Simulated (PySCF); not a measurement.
Br2GeO. Atoms are numbered in the order given.

```xyz
4

Ge     0.0000     0.0000     0.7355
O      0.0000     0.0000     2.3700
Br     0.0000     1.8604    -0.6071
Br     0.0000    -1.8604    -0.6071
```

Geometry: B3LYP-D3(BJ)/def2-SVP.

The numbers are results of PBE0/def2-TZVP (PySCF), not measurements.

ESP charges are fitted to the potential on shells at 1.4 to 2.0 van der Waals radii. Atomic charges (e):

| atom | Löwdin | meta-Löwdin | IAO | ESP fit |
|---|---|---|---|---|
| Ge1 | -0.02 | 1.01 | 1.03 | (withheld) |
| O2 | -0.30 | -0.67 | -0.70 | (withheld) |
| Br3 | 0.16 | -0.17 | -0.16 | (withheld) |
| Br4 | 0.16 | -0.17 | -0.16 | (withheld) |

Question: Some entries are withheld; supply them. (Estimate from the structure and the level; the computed values follow.)

Answer: 
- Ge1, ESP fit: 0.48
- O2, ESP fit: -0.42
- Br3, ESP fit: -0.03
- Br4, ESP fit: -0.03
